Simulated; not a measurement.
Consider the homolysis of the C–Si bond: `O[Si@H](F)C[Si@H](O)F` → `[CH2][SiH](O)F`• + `O[SiH]F`•.

Computed with an electronic-structure code on PBE0-D4/def2-TZVP structures; ΔE is electronic, products minus reactants. CBS: MP2 limit from def2 TZ/QZ plus the TZ coupled-cluster correction, frozen cores. Functionals use def2-TZVPP. No spin–orbit coupling; open shells (•) take unrestricted orbitals. One conformer a species, not always the lowest.

| level | ΔE (kJ/mol) |
| --- | --- |
| r2SCAN-D4 | 399.9 |
| PBE0-D4 | 415.6 |
| B2PLYP | 406.1 |
| MP2/CBS(def2) | 444.9 |

What does CCSD(T)/CBS give? (Best estimate.)

The calculation gave: +431.8 kJ/mol. The listed levels differ from it by -31.9, -16.2, -25.7, 13.1 kJ/mol.

Largest T1 diagnostic among the species: 0.014.

From PBE to PBE0 (25 % exact exchange), in def2-TZVPP and without D4, ΔE moves by +6.7 kJ/mol. In def2-TZVPP, CCSD(T) changes the Hartree–Fock value by +117.5 kJ/mol (the triples alone add +10.0 kJ/mol) and MP2 changes it by +130.6 kJ/mol; breaking electron pairs costs correlation energy, which Hartree–Fock lacks.

CCSD(T)/CBS has its own doubt, a few kJ/mol and more with outer-core shells, so smaller differences from it don't rank the levels.

Wall-clock times of runs on species here: PBE0-D4/def2-TZVP vibrational analysis (2 runs), 32 to 34 s each. They ran on 2 to 4 threads of Intel Xeon Platinum 8581C (where recorded). Some shared hosts; development build.
